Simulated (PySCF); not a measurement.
Correlation energy of At(2+) (astatine, charge +2)

[Xe] 4f14 5d10 6s2 6p3, high-spin 4S determinant. All numbers are calculated (PySCF 2.14, a scalar-relativistic core potential, in def2-QZVPPD with the def2 core potential (60 electrons) (8s7p5d4f1g, 91 functions)). Frozen: nothing; 23 electrons correlated.

MP2 pair energies summed by pair of shells (mhartree):

```json
{"pair": "5d-5d", "energy": "-285.43", "share (%)": "44.6"}
{"pair": "5d-6s", "energy": "-79.14", "share (%)": "12.4"}
{"pair": "5d-6p", "energy": "-76.55", "share (%)": "11.9"}
{"pair": "5p-5d", "energy": "-66.09", "share (%)": "10.3"}
{"pair": "6s-6p", "energy": "-39.24", "share (%)": "6.1"}
{"pair": "5p-5p", "energy": "-29.00", "share (%)": "4.5"}
{"pair": "5s-5d", "energy": "-15.31", "share (%)": "2.4"}
{"pair": "6p-6p", "energy": "-12.63", "share (%)": "2.0"}
{"pair": "5p-6s", "energy": "-9.01", "share (%)": "1.4"}
{"pair": "5s-5p", "energy": "-8.85", "share (%)": "1.4"}
{"pair": "5p-6p", "energy": "-7.69", "share (%)": "1.2"}
{"pair": "6s-6s", "energy": "-7.33", "share (%)": "1.1"}
{"pair": "5s-5s", "energy": "-2.62", "share (%)": "0.4"}
{"pair": "5s-6s", "energy": "-1.06", "share (%)": "0.2"}
{"pair": "5s-6p", "energy": "-0.72", "share (%)": "0.1"}
```

Total MP2 correlation energy: -640.67 mhartree.

Same-spin part -233.87 and opposite-spin part -406.81 mhartree; SCS-MP2 scales them by 1/3 and 6/5 to -566.12 mhartree.

The basis has no tight functions for the innermost shells, so their pair energies are far from complete.

This basis was not built for core-valence correlation, so the inner-shell part is incomplete.

Spin-orbit coupling is strong in this species, so the high-spin LS determinant is a model state.
